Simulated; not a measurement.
The gradient vanishes at this geometry of CH3ClSi.

```xyz
6

Si    -0.3830    -0.0593     0.0120
Cl    -1.9354     1.2317    -0.4077
C      1.3146     0.6915    -0.1908
H     -0.4915    -1.2281    -0.9267
H     -0.5286    -0.5032     1.4406
H      2.0239    -0.1328     0.0725
```
Charge 0, spin multiplicity 1.

Minimum or saddle, according to PBE/def2-TZVP, restricted?

First-order saddle, 351i cm⁻¹. Harmonic wavenumbers (cm⁻¹): 351i, 204, 406, 512, 653, 662, 716, 791, 846, 2102, 2114, 2893. The lowest imaginary mode moves mainly H4, H5, H6. Stepping along it and relaxing lowers the energy by 73.8 kcal/mol: it rearranges (lost Si1–H4; formed C3–H4), SMILES C=[SiH]Cl, and the point group is then Cs (minimum). Another start of this set ends 10.8 kcal/mol lower than the final point (C[Si]Cl; Cs). At the first point: The multiplicity was held at 1; other spin states were not compared, and one may lie lower.
